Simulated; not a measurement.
All-electron atom: the einsteinium ion Es3+ in [Rn] 5f9 7p1 (not the ground configuration). Calculated with a radial shooting solver on a logarithmic mesh with Libxc functionals: scalar-relativistic Kohn-Sham, PBE, spin-polarised, spherical densities, finite nucleus; open shells are filled with parallel spins first (spin-orbit coupling, left out, can overturn this in heavy ions); Fermi nuclear charge, rms radius 5.85 fm (estimated from 0.836 A^(1/3) + 0.57 fm).

Radial electron density D(r) = 4 pi r^2 rho(r):

r (bohr)  D(r) (e/bohr)   spin D(r)
0.002471          85.47  -0.0000892
0.003403          110.2  -0.0000710
0.004686          132.5   0.0000226
0.006402          145.4    0.000273
0.008816          144.4    0.000835
0.01214           132.6     0.00186
0.01659           128.3     0.00323
0.02284           151.1     0.00417
0.0312            188.9     0.00289
0.04297           194.8    0.000249
0.05918           162.8      0.0165
0.08085           169.2       0.123
0.1113            193.7       0.479
0.1533            143.8        1.16
0.2095            129.5        1.58
0.2885            138.5       0.743
0.3972            73.67      0.0288
0.5427            50.47        2.32
0.7474            41.58        5.46
1.029             23.25        5.07
1.406             12.83        2.43
1.936             4.427       0.552
2.667            0.9284       0.339
3.643            0.4274       0.396
5.017            0.1302       0.130
6.909          0.009633     0.00963
9.438         0.0001170    0.000117

D(r) has 4 maxima, at r = 0.00733, 0.0381, 0.107, 0.260 bohr, and minima at 0.0153, 0.0673, 0.187 bohr, inside which lie 1.82, 10.76, 30.27 electrons.

Timing: the calculation behind this took 0.26 s on one thread (processor not recorded).
